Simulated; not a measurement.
Program: an electronic-structure code. Geometries: PBE0-D4/def2-TZVP. ΔE: electronic, gas phase. CBS: MP2 limit from def2 TZ/QZ plus the TZ coupled-cluster correction, frozen cores. Functionals use def2-TZVPP. HSE06 is defined as in plane-wave codes. For Mg outer-core shells are correlated without core-valence functions, which leaves a few kJ/mol of doubt a bond. Scalar relativity is left out up to krypton. Each species was taken in one conformer, which may not be the lowest.

`C[O][Mg][Cl]` + `[SiH3]O[CH2][ZnH]` → `[SiH3][O][Mg][Cl]` + `CO[CH2][ZnH]`  (redistribution)

`C[O][Mg][Cl]`:

```xyz
7

C    -0.742   -0.611    0.764
O     0.094    0.074   -0.091
Mg    1.148    0.945   -1.181
Cl    2.461    2.029   -2.537
H    -0.382   -1.633    0.948
H    -0.819   -0.112    1.740
H    -1.759   -0.692    0.358
```

`[SiH3]O[CH2][ZnH]`:

Cartesian coordinates in Å:
```
Si 0.733 -1.446 0.737
O -0.405 -0.465 0.072
C -0.044 0.861 -0.344
Zn -1.664 1.708 -1.067
H 0.063 -2.729 1.057
H 1.299 -0.837 1.974
H 1.857 -1.675 -0.215
H 0.756 0.816 -1.095
H 0.360 1.427 0.507
H -2.955 2.340 -1.626
```

`[SiH3][O][Mg][Cl]`:

```xyz
7

Si    1.242   -0.172    0.261
O    -0.324    0.045   -0.068
Mg   -2.051    0.283   -0.431
Cl   -4.156    0.574   -0.874
H     1.546   -1.611    0.504
H     2.098    0.290   -0.870
H     1.646    0.591    1.478
```

`CO[CH2][ZnH]`:

```xyz
10

C    -0.332    1.076    1.185
O     0.513    0.408    0.290
C    -0.180   -0.537   -0.506
Zn    1.138   -1.376   -1.695
H     0.274    1.781    1.757
H    -1.121    1.628    0.655
H    -0.814    0.373    1.880
H    -0.982   -0.041   -1.077
H    -0.679   -1.283    0.134
H     2.183   -2.028   -2.624
```

Question: Is it downhill or uphill in electronic energy at CCSD(T)/CBS, and by how much? (An estimate is asked.)

Answer: Computed: Downhill: ΔE = -55.6 kJ/mol.

Question: What do these levels give: B97M-V, HSE06-D4, BHLYP-D4, B2PLYP, r2SCAN, PBE0, r2SCANh, LC-ωPBE, CCSD(T)/def2-TZVPP, HF/def2-QZVPP, SCS-MP2/def2-QZVPP, HF/CBS(def2)? (An estimate is asked.)

Answer: Computed: B97M-V -56.6, HSE06-D4 -51.8, BHLYP-D4 -51.9, B2PLYP -52.8, r2SCAN -53.6, PBE0 -52.4, r2SCANh -53.9, LC-ωPBE -51.4, CCSD(T)/def2-TZVPP -55.8, HF/def2-QZVPP -55.2, SCS-MP2/def2-QZVPP -55.6, HF/CBS(def2) -55.2 kJ/mol.

Largest T1 diagnostic among the species: 0.014.

Leaving LDA and LC-ωPBE aside and taking each functional with its dispersion term where it has one, the values, not all of them listed here, spread over 9.2 kJ/mol, from B97M-V to BLYP-D4. At CCSD(T), def2-SVP lies +3.9 kJ/mol from the extrapolated value and def2-TZVPP −0.2 kJ/mol.

Wall times of runs on species here (7 to 10 atoms): LC-wPBE/def2-TZVPP single point (3 runs), 0.8 to 2.8 s each on 4 threads; PBE0-D4/def2-TZVPP single point (4 runs), 0.8 to 5.5 s each on 2 to 4 threads; BHLYP-D4/def2-TZVPP single point (4 runs), 0.9 to 5.5 s each on 2 to 4 threads; B97M-V/def2-TZVPP single point (4 runs), 2.1 to 18 s each on 2 to 4 threads; PBE0-D4/def2-TZVP relaxation (4 runs), 6.5 to 48 s each on 2 to 4 threads; PBE0-D4/def2-TZVP vibrational analysis (4 runs), 26 s to 2.6 min each on 2 to 4 threads. They ran on Arm Neoverse V2 or Intel Xeon 6975P-C (where recorded). Some hosts were shared with other jobs. The program was a development build.
